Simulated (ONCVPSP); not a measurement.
Logarithmic derivatives: platinum, ONCV

| Property | Result |
| --- | --- |
| Element | platinum |
| Generator | ONCVPSP 4.0.1 |
| Type | optimised norm-conserving Vanderbilt (ONCV) |
| Functional | LDA (Perdew-Wang 92) |
| Relativity | fully relativistic |
| Frozen core | [Kr] 4d10 4f14 |
| Valence charge | 18 |
| Reference configuration | 5s2 5p6 5d9 6p1 |
| Partial waves | 5s: rc 1.50 bohr, ncon 5, nbas 8, qcut 6.6 1/bohr, local; 5p+6p: rc 1.65 bohr, ncon 3, nbas 7, qcut 6.3 1/bohr, 2 projectors; 5d: rc 2.15 bohr, ncon 4, nbas 8, qcut 8.7 1/bohr, 2 projectors, debl 2.9 Ha |
| Local potential | the s channel |
| Core correction | polynomial model core, fcfact 0.5 |

Open shells are filled in proportion to 2j + 1.

The phase is arctan(r·R′/R) of the radial function R(r), unwrapped; energies in Ha, scanned from -5 to 5 Ha. A pole is an energy at which the radial function vanishes at the test radius. The pseudo phase is shifted by a multiple of π to meet the all-electron one at the reference energy, and phase errors are pseudo minus all-electron; the curves can meet again beyond the range given. Levels narrower than the energy grid can be missing from the lists of poles.

For each channel, where are the poles, and over which energies does the pseudopotential scatter like the atom?

```json
{"channel": "s", "radius (bohr)": "1.52", "reference energy (Ha)": "-3.82", "poles, all-electron": "-3.23", "poles, pseudo": "-3.25, 4.59", "unbroken range about the reference energy with phases within 0.05 rad": "-4.5 to -1.5", "phase error 1 Ha above the reference energy (rad)": "-0.010"}
{"channel": "p3/2", "radius (bohr)": "1.67", "reference energy (Ha)": "-0.07", "poles, all-electron": "-1.31", "poles, pseudo": "-1.31", "unbroken range about the reference energy with phases within 0.05 rad": "the whole range", "phase error 1 Ha above the reference energy (rad)": "+0.000"}
{"channel": "p1/2", "radius (bohr)": "1.67", "reference energy (Ha)": "-0.09", "poles, all-electron": "-2.10", "poles, pseudo": "-2.10", "unbroken range about the reference energy with phases within 0.05 rad": "the whole range", "phase error 1 Ha above the reference energy (rad)": "-0.001"}
{"channel": "d5/2", "radius (bohr)": "2.18", "reference energy (Ha)": "-0.29", "poles, all-electron": "0.19", "poles, pseudo": "0.19", "unbroken range about the reference energy with phases within 0.05 rad": "the whole range", "phase error 1 Ha above the reference energy (rad)": "-0.000"}
{"channel": "d3/2", "radius (bohr)": "2.18", "reference energy (Ha)": "-0.34", "poles, all-electron": "0.09, 4.95", "poles, pseudo": "0.09, 4.96", "unbroken range about the reference energy with phases within 0.05 rad": "the whole range", "phase error 1 Ha above the reference energy (rad)": "-0.000"}
```

Note: ghosts flagged at negative energy: d3/2 at -1529.2 eV; no localised positive-energy state flagged. A true bound ghost makes a file unfit for plane-wave use.

Phases in the s channel:

```tsv
E (Ha)	all-electron	pseudo
-4.96	0.783	0.750
-4.48	-0.163	-0.208
-4.00	-1.190	-1.192
-3.52	-1.487	-1.488
-3.04	-1.612	-1.619
-2.56	-1.689	-1.704
-2.08	-1.749	-1.775
-1.60	-1.805	-1.849
-1.12	-1.865	-1.942
-0.64	-1.938	-2.080
-0.16	-2.034	-2.324
0.32	-2.177	-2.821
0.80	-2.410	-3.571
1.28	-2.808	-4.077
1.76	-3.362	-4.322
2.24	-3.834	-4.456
2.72	-4.120	-4.540
3.20	-4.287	-4.599
3.68	-4.393	-4.644
4.16	-4.466	-4.682
4.64	-4.518	-4.715
```

Time and hardware: the ONCVPSP run behind this needed 6.5 s of wall time on one thread (processor not recorded).
